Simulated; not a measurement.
Cartesian coordinates in Å:
```
B -0.960 1.697 1.886
N -0.560 0.408 1.562
C 0.178 0.029 0.408
O -0.673 -0.698 -0.458
C -0.112 -1.174 -1.585
C 1.138 -1.017 -2.009
H -0.649 2.594 1.157
H -1.590 1.871 2.887
H -0.822 -0.368 2.152
H 1.033 -0.607 0.670
H 0.542 0.932 -0.093
H -0.842 -1.740 -2.154
H 1.426 -1.471 -2.947
H 1.891 -0.455 -1.474
```

Charge 0, multiplicity 1.

Q: List the PBE/def2-TZVPP orbital energies in eV (the Gaussian-basis code of the program). (An estimate is asked.)

A: The calculation gave: Occupied: -511.43, -381.12, -271.38, -270.44, -268.57, -176.61, -27.23, -22.84, -18.78, -17.31, -14.57, -13.80, -13.13, -12.17, -11.41, -11.04, -9.64, -9.40, -8.63, -8.45, -7.77, -7.31, -5.74. Lowest empty: -1.08, -0.32, 0.28, 0.92, 1.28, 1.59, 1.93, 2.13.
